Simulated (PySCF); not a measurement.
# Assignment exercise: C4H10F4S2Ti

Geometry:
```
atom   x (Å)   y (Å)   z (Å)
 Ti1  -1.551  -1.503  -0.018
  F2  -1.179  -1.128   1.694
  F3  -1.153  -1.153  -1.727
  S4   1.201  -1.312   0.110
  C5   1.759  -1.420  -1.598
  C6   1.384   0.457   0.449
  C7   0.520   1.383  -0.388
  S8  -1.266   1.245  -0.127
  C9  -1.431   1.781   1.584
 H10   2.764  -0.988  -1.704
 H11   1.802  -2.492  -1.831
 H12   1.032  -0.950  -2.273
 H13   2.448   0.718   0.320
 H14   1.157   0.555   1.521
 H15   0.656   1.196  -1.464
 H16   0.808   2.432  -0.207
 H17  -0.990   1.042   2.265
 H18  -2.511   1.826   1.779
 H19  -0.998   2.783   1.718
 F20  -3.268  -1.225  -0.020
 F21  -1.371  -3.232  -0.013
```

Theory: PBE0-D3(BJ)/def2-SVP structure, shieldings: GIAO B3LYP/pcSseg-1 (pcSseg-2 on Ti), in PySCF 2.14.0 with density-fitted response routines (non-relativistic, no solvent, fast rotation and ring inversion assumed for equivalent nuclei, a single conformation).

References, each an isolated molecule treated in the same way: TMS for ¹³C (σ = 179.24 ppm), ¹H (σ = 31.38 ppm).

(1) Assign these signals to the numbered atoms. ¹³C{¹H} NMR (computed): δ 36.6, 18.8.

(2) Assign these signals to the numbered atoms. ¹H NMR (600 MHz, computed): δ 2.51 (s, 4H), 2.11 (s, 6H).

Answers

(1) 
36.6 → C6/C7, carbon bonded to C, S, 2 H
18.8 → C5/C9, carbon bonded to S, 3 H

(2) 
| δ (ppm) | atoms | environment | reason |
| --- | --- | --- | --- |
| 2.51 | H13/H14/H15/H16 | hydrogen on a carbon bonded to C, S | – |
| 2.11 | H10/H11/H12/H17/H18/H19 | hydrogen on a carbon bonded to S | – |

Splittings by ¹⁹F in the carbon and heteronuclear signals aren't shown, as no couplings were computed. Shifts are as computed, not scaled to solution data. Of 1313 compounds with measured shifts, 239 miss one by over three times the rms of a fit or turn the order of signals round; such compounds aren't used in these exercises. Multiplicities follow the n + 1 count of equivalent neighbours, as no J values were calculated; m marks all less simple cases, F and P coupling included.

The B3LYP/pcSseg-1 Ti:pcSseg-2 NMR shielding run behind this (21 atoms in its input) needed 56 s of wall time on 2 threads of AMD EPYC 7B13, with a peak memory of 2.7 GiB. The host was shared, so the time is rough.
